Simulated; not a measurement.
`[OH][Ga]([F])[F]` + CH₃OH → `C[O][Ga]([F])[F]` + H₂O  (ligand exchange at a Ga–O bond)

Program: an electronic-structure code. Geometries: PBE0-D4/def2-TZVP. ΔE: electronic, gas phase. CCSD(T)/CBS is the MP2 limit (def2-TZVPP, def2-QZVPP) plus CCSD(T) − MP2 in def2-TZVPP, frozen cores. This one scheme is used for every species. Functionals use def2-TZVPP. B3LYP here is the variant with VWN-RPA as its local correlation; programs differ in this. HSE06 is defined as in plane-wave codes. For Ga outer-core shells are correlated without core-valence functions, which leaves a few kJ/mol of doubt a bond. Scalar relativity is left out up to krypton. One conformer a species, not always the lowest.

| level | ΔE (kJ/mol) | difference from CCSD(T)/CBS |
| --- | --- | --- |
| LDA (SPW92) | 5.3 | 3.5 |
| PBE-D4 | 5.3 | 3.5 |
| revPBE-D4 | 4.5 | 2.7 |
| BLYP-D4 | 3.1 | 1.3 |
| r2SCAN-D4 | 5.3 | 3.5 |
| B97M-V | 6.2 | 4.4 |
| PBE0-D4 | 5.6 | 3.8 |
| B3LYP-D4 | 3.8 | 2.0 |
| r2SCANh-D4 | 5.5 | 3.7 |
| r2SCAN0-D4 | 5.7 | 3.9 |
| HSE06-D4 | 5.7 | 3.9 |
| BHLYP-D4 | 3.9 | 2.1 |
| CAM-B3LYP-D4 | 5.0 | 3.2 |
| ωB97X-V | 5.8 | 4.0 |
| ωB97M-V | 6.0 | 4.2 |
| B2PLYP | 6.1 | 4.3 |
| PBE-QIDH | 5.8 | 4.0 |
| PBE | 7.9 | 6.1 |
| revPBE | 9.2 | 7.4 |
| BLYP | 8.3 | 6.5 |
| r2SCAN | 6.1 | 4.3 |
| PBE0 | 7.9 | 6.1 |
| B3LYP | 8.0 | 6.2 |
| r2SCANh | 6.3 | 4.5 |
| BHLYP | 7.8 | 6.0 |
| CAM-B3LYP | 7.5 | 5.7 |
| LC-ωPBE | 7.5 | 5.7 |
| RPA@PBE/def2-TZVPP | 3.6 | 1.8 |
| HF/def2-SVP | 7.7 | 5.9 |
| MP2/def2-SVP | 5.6 | 3.8 |
| CCSD/def2-SVP | 5.8 | 4.0 |
| CCSD(T)/def2-SVP | 5.0 | 3.2 |
| MP2/def2-TZVPP | 3.3 | 1.5 |
| SCS-MP2/def2-TZVPP | 4.5 | 2.7 |
| CCSD(T)/def2-TZVPP | 3.6 | 1.8 |
| MP2/def2-QZVPP | 2.1 | 0.3 |
| SCS-MP2/def2-QZVPP | 3.4 | 1.6 |
| HF/CBS(def2) | 8.3 | 6.5 |
| MP2/CBS(def2) | 1.5 | -0.3 |
| CCSD/CBS(def2) | 2.7 | 0.9 |
| CCSD(T)/CBS | 1.8 | 0 |

What do rigid-rotor, harmonic-oscillator terms from PBE0-D4/def2-TZVP frequencies (298.15 K, 1 bar) make of the CCSD(T)/CBS value? (An estimate is asked.)

Computed: ΔZPE = -4.6 kJ/mol, ΔH = +0.7 kJ/mol, ΔS = -3 J/(mol·K), ΔG = +1.5 kJ/mol.

Largest T1 diagnostic among the species: 0.015.

Leaving LDA and LC-ωPBE aside and taking each functional with its dispersion term where it has one, the values spread over 3.0 kJ/mol, from BLYP-D4 to B97M-V. The D4 term adds −4.2 kJ/mol with B3LYP and −2.4 kJ/mol with PBE0; it sums over pairs of atoms, weighted by their polarisabilities, and B3LYP, whose exchange is more repulsive, gets the larger term. At CCSD(T), def2-SVP lies +3.2 kJ/mol from the extrapolated value and def2-TZVPP +1.8 kJ/mol.

CCSD(T)/CBS has its own doubt, a few kJ/mol and more with outer-core shells, so smaller differences from it don't rank the levels.

Wall times of runs on species here (3 to 8 atoms): revPBE-D4/def2-TZVPP single point (4 runs), 0.2 to 4.7 s each on 2 to 4 threads; PBE-D4/def2-TZVPP single point (4 runs), 0.25 to 7 s each on 2 to 4 threads; r2SCANh-D4/def2-TZVPP single point (4 runs), 0.4 to 11 s each on 2 to 4 threads; wB97X-V/def2-TZVPP single point (4 runs), 0.5 to 15 s each on 2 to 4 threads; PBE0-D4/def2-TZVP relaxation (4 runs), 0.8 s to 2 min each on 2 to 4 threads; CCSD(T)/def2-QZVPP single point (2 runs), 1.4 to 87 s each on 2 threads. The processor was Arm Neoverse V1 (where recorded). Some hosts were shared with other jobs. The program was a development build.
